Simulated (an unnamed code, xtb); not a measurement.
One start relaxed at several levels (xtb for GFN2-xTB, else the unnamed code in def2-TZVP; correlated levels with the program's default frozen cores; the unnamed code runs restricted): Se2F2, start arrangement: twisted.

```xyz
4

Se     0.0462    -1.1638    -0.6554
Se     0.7878     0.4084     0.9994
F     -0.2276    -0.3340    -2.1939
F     -0.6061     1.0892     1.8501
```
Charge 0, spin multiplicity 1.

MP2 started from a stationary point reached with B3LYP (VWN5)-D3(BJ)/def2-TZVP. Bonds are judged by distance (1.2 times the sum of covalent radii, 1.32 for bridging hydrogen, 1.5 where pieces are held stiffly; atoms across a flat four-ring of two O, N, S or halogen bridges, and doubly bridged s-block atoms, are not joined).

| level | first stationary point | lowering from it (kcal/mol) | final structure | point group | F–Se bonds (Å) | Se–Se bonds (Å) | lowest mode (cm⁻¹) | rough cost (core-s, shared machine) |
|---|---|---|---|---|---|---|---|---|
| GFN2-xTB | minimum | 0.0 | network as at the start; a twisted (dihedral 92°) chain F–Se–Se–F F[Se][Se]F | C2 | 1.872 | 2.176 | 115 | - |
| B3LYP (VWN5)-D3(BJ) | minimum | 0.0 | network as at the start; a twisted (dihedral 89°) chain F–Se–Se–F F[Se][Se]F | C2 | 1.791 | 2.211 | 140 | 100 |
| MP2 | minimum | 0.0 | network as at the start; a twisted (dihedral 89°) chain F–Se–Se–F F[Se][Se]F | C2 | ___ | ___ | ___ | 400 (from a pre-relaxed start) |

Question: Estimate the withheld MP2 entries.

Answer: 
- MP2, F–Se bonds (Å): 1.769
- MP2, Se–Se bonds (Å): 2.177
- MP2, lowest mode (cm⁻¹): 149
